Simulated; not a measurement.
Conformers of `CCCCOS(=O)OCCCC`, each relaxed with PBE0-D4/def2-TZVP. CBS adds the triple-zeta coupled-cluster correction to the MP2 limit.

Not all of them had a frequency check.

Conformer A:

Z-matrix (Å, degrees):
```
C
C 1 1.518
H 1 1.093 2 111.0
H 1 1.092 2 111.5 3 120.0
H 1 1.094 2 111.3 3 -119.7
C 2 1.520 1 112.6 3 60.1
H 2 1.097 1 109.8 3 -178.3
H 2 1.094 1 109.8 3 -61.6
C 6 1.509 2 113.5 1 179.5
H 6 1.096 2 109.8 1 58.9
H 6 1.095 2 110.0 1 -58.2
O 9 1.433 6 108.0 2 64.0
H 9 1.095 6 111.1 2 -176.0
H 9 1.096 6 110.6 2 -55.7
S 12 1.629 9 115.4 6 178.6
O 15 1.442 12 102.5 9 -176.6
O 15 1.610 12 99.4 9 71.6
C 17 1.443 15 117.8 12 67.3
C 18 1.508 17 108.0 15 -170.9
H 18 1.091 17 108.4 15 67.8
H 18 1.094 17 108.9 15 -50.0
C 19 1.520 18 113.9 17 64.8
H 19 1.095 18 109.1 17 -58.5
H 19 1.096 18 107.4 17 -173.5
C 22 1.518 19 112.6 18 178.6
H 22 1.094 19 109.1 18 -59.3
H 22 1.096 19 109.0 18 56.5
H 25 1.092 22 111.5 19 180.0
H 25 1.093 22 111.1 19 59.9
H 25 1.094 22 111.2 19 -59.8
```

Conformer B:

```xyz
30

C     2.108   -1.484    3.276
C     2.924   -1.202    2.023
C     2.157   -1.326    0.710
C     1.275   -0.153    0.354
O     0.180   -0.067    1.273
S    -0.488    1.412    1.412
O    -1.481    1.214    2.440
O    -1.228    1.508   -0.014
C    -2.338    0.619   -0.255
C    -2.854    0.833   -1.657
C    -1.931    0.378   -2.783
C    -0.773    1.316   -3.088
H     1.676   -2.488    3.237
H     1.285   -0.781    3.397
H     2.738   -1.430    4.167
H     3.368   -0.201    2.084
H     3.768   -1.899    1.990
H     1.552   -2.239    0.712
H     2.869   -1.430   -0.116
H     1.851    0.781    0.383
H     0.874   -0.267   -0.659
H    -2.000   -0.413   -0.114
H    -3.111    0.830    0.486
H    -3.794    0.273   -1.719
H    -3.116    1.889   -1.786
H    -2.532    0.260   -3.691
H    -1.549   -0.623   -2.547
H    -0.188    0.949   -3.935
H    -1.139    2.313   -3.346
H    -0.103    1.428   -2.235
```

Conformer C:

Cartesian coordinates in Å:
```
C 2.916 -0.935 -1.401
C 3.074 0.274 -0.494
C 2.334 1.514 -0.980
C 0.839 1.330 -1.142
O 0.214 0.816 0.040
S 0.006 1.879 1.274
O -0.664 3.025 0.695
O -1.041 0.966 2.049
C -2.333 0.703 1.452
C -2.702 -0.735 1.726
C -1.814 -1.760 1.031
C -1.963 -1.775 -0.481
H 3.532 -1.767 -1.055
H 1.882 -1.288 -1.428
H 3.217 -0.705 -2.428
H 2.728 0.021 0.513
H 4.135 0.523 -0.398
H 2.728 1.827 -1.954
H 2.524 2.347 -0.294
H 0.356 2.268 -1.425
H 0.612 0.588 -1.910
H -2.289 0.920 0.384
H -3.044 1.391 1.913
H -2.680 -0.895 2.808
H -3.743 -0.870 1.411
H -0.771 -1.567 1.297
H -2.056 -2.750 1.428
H -1.670 -0.820 -0.923
H -2.997 -1.980 -0.776
H -1.332 -2.546 -0.929
```

(1) Which is lowest in electronic energy at CCSD(T)/CBS (frozen core, def2 sets), and by how much? (An estimate is asked.)

(2) Give the energies relative to A (kJ/mol) with ωB97X-V/def2-TZVPP, PBE/def2-TZVPP, PBE0/def2-TZVPP, B3LYP/def2-TZVPP, HF/def2-TZVPP, CCSD(T)/def2-TZVPP, MP2/CBS(def2). (An estimate is asked.)

Answers

(1) The program gave: A; B lies 13.9 kJ/mol higher, C lies 4.7 kJ/mol higher.

(2) The program gave:
| level | B | C |
| --- | --- | --- |
| ωB97X-V/def2-TZVPP | 12.6 | 4.0 |
| PBE/def2-TZVPP | 12.4 | 8.6 |
| PBE0/def2-TZVPP | 13.6 | 8.8 |
| B3LYP/def2-TZVPP | 13.3 | 10.3 |
| HF/def2-TZVPP | 17.1 | 13.6 |
| CCSD(T)/def2-TZVPP | 12.9 | 4.0 |
| MP2/CBS(def2) | 14.1 | 4.4 |

B3LYP here is the variant with VWN-RPA as its local correlation; programs differ in this.

Wall-clock times of runs on species here (30 atoms): PBE0-D4/def2-TZVPP single point (3 runs), 2.5 to 9.5 s each; wB97X-V/def2-TZVPP single point (3 runs), 3.5 to 9.5 s each; PBE0-D4/def2-TZVP relaxation (3 runs), 61 to 82 s each; CCSD(T)/def2-TZVPP single point (3 runs), 1.9 min each. They ran on one NVIDIA H100 GPU, with 11 threads of AMD EPYC 7R13. The hosts were shared, so the times are rough. The program was a development build.
